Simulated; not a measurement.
```yaml
crystal:
  periodic: [false, false, false]
  atoms:
    - {symbol: Be, position_ang: [-0.275451, -1.258197, 0.796929]}
    - {symbol: Be, position_ang: [1.367832, 1.000005, -0.665237]}
    - {symbol: Be, position_ang: [-0.531636, 1.733232, -0.164160]}
    - {symbol: Br, position_ang: [1.713383, -0.986741, -0.228180]}
    - {symbol: Br, position_ang: [0.240871, 2.085104, -2.137684]}
    - {symbol: Br, position_ang: [-0.692401, -2.951506, 1.693634]}
    - {symbol: Br, position_ang: [-1.822598, 0.378104, 0.704688]}
basis:
  gaussian: {orbitals: def2-TZVP, initial_orbitals: start.molden}
total_charge: 1
magnetization: {spin_polarized: true, initial_magnetization: 1}
hamiltonian: {xc: {name: wB97X-V}}
scf: {omitted_lower_state_checks: [starts]}
output: {orbitals: {seedname: orbitals}}
```

The file start.molden holds the orbitals of an earlier run on this structure, at another level or in another basis.

```sh
$ dft run in.yaml --threads 4 --pin off --events-out ev --progress --plain --max-ram 4787MiB
```

(1) Does this run fit into the memory that it is given?

Results:

(1) No. It has 249 basis functions, and the program plans for 6 GiB where 5 GiB are given.

The wB97X-V/def2-TZVP single point behind this (7 atoms in its input) lasted 4.3 s of wall time on 4 threads of Intel Xeon at 2.5 GHz. The host was shared, so the time is rough. The program was a development build.
